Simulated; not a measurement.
`N[SiH]([SiH3])Cl` + silanol → `N[SiH](Cl)O[SiH3]` + SiH₄ at 298.15 K and 1 bar (cleavage of the Si–Si bond).

Calculated with an electronic-structure code (gas phase, PBE0-D4/def2-TZVP geometries, no zero-point term in ΔE). CBS: MP2 limit from def2 TZ/QZ plus the TZ coupled-cluster correction, frozen cores. This one scheme is used for every species. Each species was taken in one conformer, which may not be the lowest.

```json
{"species": "`N[SiH]([SiH3])Cl`", "CCSD(T)/CBS energy (Eh)": "-1096.32520", "H − E (kJ/mol)": "184.4", "S (J/(mol·K))": "356.6"}
{"species": "`O[SiH3]`", "CCSD(T)/CBS energy (Eh)": "-366.69042", "H − E (kJ/mol)": "113.5", "S (J/(mol·K))": "257.8"}
{"species": "`N[SiH](Cl)O[SiH3]`", "CCSD(T)/CBS energy (Eh)": "-1171.60384", "H − E (kJ/mol)": "201.3", "S (J/(mol·K))": "392.4"}
{"species": "SiH₄", "CCSD(T)/CBS energy (Eh)": "-291.46306", "H − E (kJ/mol)": "92.1", "S (J/(mol·K))": "204.8"}
```

H − E and S are ideal-gas, rigid-rotor, harmonic terms from PBE0-D4/def2-TZVP, for one conformer and one mirror image of each species. 1 Eh = 2625.50 kJ/mol, R = 8.31446 J/(mol·K).

By hand: ΔE, ΔH, ΔS and ΔG.

ΔE = (-1171.60384) + (-291.46306) − (-1096.32520) − (-366.69042) = -0.05128 Eh = -134.6 kJ/mol. Δ(H − E) = 201.3 + 92.1 − 184.4 − 113.5 = -4.5, so ΔH = -139.1 kJ/mol. ΔS = 392.4 + 204.8 − 356.6 − 257.8 = -17.2 J/(mol·K). ΔG = -139.1 − 298.15 × (-17.2)/1000 = -134.0 kJ/mol.

By hand: the equilibrium constant, and the temperature at which ΔG would vanish if ΔH and ΔS stayed fixed.

log₁₀ K = −ΔG/(RT ln 10) = 23.5. ΔG = 0 at ΔH/ΔS = 8087 K, far beyond where these terms or the molecules hold.

ΔH outweighs TΔS. A doubt of 5 kJ/mol in ΔE shifts log₁₀ K by 0.9 here. Other conformers and mirror images would add mixing entropy, several J/(mol·K) or more a flexible species. Modes under 60 cm⁻¹, often nearly free rotors, make the harmonic entropy too high. These are equilibria of isolated gas molecules and say nothing of rates. Largest T1 diagnostic: 0.011 (customary marks: 0.02 for closed shells, 0.045 for open ones).

Wall times of runs on species here (5 to 11 atoms): PBE0-D4/def2-TZVP relaxation (4 runs), 2 to 60 s each on 2 threads, plus one NVIDIA H100 GPU for one of the runs; PBE0-D4/def2-TZVP vibrational analysis (4 runs), 9 s to 3.4 min each on 2 threads, plus one NVIDIA H100 GPU for one of the runs. The processor was AMD EPYC 7R13 (where recorded). Some hosts and some GPUs were shared, so the times are rough. The program was a development build.
